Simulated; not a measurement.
Program: an electronic-structure code. Geometries: PBE0-D4/def2-TZVP. ΔE: electronic, gas phase. CBS: MP2 limit from def2 TZ/QZ plus the TZ coupled-cluster correction, frozen cores. DFT in def2-TZVPP. B3LYP here is the variant with VWN-RPA as its local correlation; programs differ in this. For Ge outer-core shells are correlated without core-valence functions, which leaves a few kJ/mol of doubt a bond. Scalar relativity is left out up to krypton.

Reaction (redistribution): `Cl[SiH]1[CH2][GeH2]1` + `CC#C[SiH3]` → `[CH2]1[SiH2][GeH2]1` + `CC#C[SiH2]Cl`

Task: Is it downhill or uphill in electronic energy at CCSD(T)/CBS, and by how much? (An estimate is asked.)

Result: the program gave: Downhill: ΔE = -1.3 kcal/mol.

Task: What do these levels give: PBE-D4, B3LYP-D4, ωB97M-V, r2SCAN, MP2/def2-TZVPP, SCS-MP2/def2-TZVPP, CCSD/def2-TZVPP, HF/def2-QZVPP, MP2/def2-QZVPP, SCS-MP2/def2-QZVPP, MP2/CBS(def2), CCSD/CBS(def2)? (Best estimate.)

Result: The calculation gave: PBE-D4 -0.6, B3LYP-D4 -0.7, ωB97M-V -1.1, r2SCAN -1.0, MP2/def2-TZVPP -1.4, SCS-MP2/def2-TZVPP -1.3, CCSD/def2-TZVPP -1.4, HF/def2-QZVPP -1.5, MP2/def2-QZVPP -1.3, SCS-MP2/def2-QZVPP -1.3, MP2/CBS(def2) -1.3, CCSD/CBS(def2) -1.4 kcal/mol.

Largest T1 diagnostic among the species: 0.012.

Wall-clock times of runs on species here (9 to 10 atoms): PBE-D4/def2-TZVPP single point (4 runs), 2.3 to 3.2 s each; PBE0-D4/def2-TZVP vibrational analysis (2 runs), 2 to 2.7 min each. They ran on 2 to 4 threads of Arm Neoverse V1 (where recorded). Some hosts were shared, so the times are rough. The program was a development build.
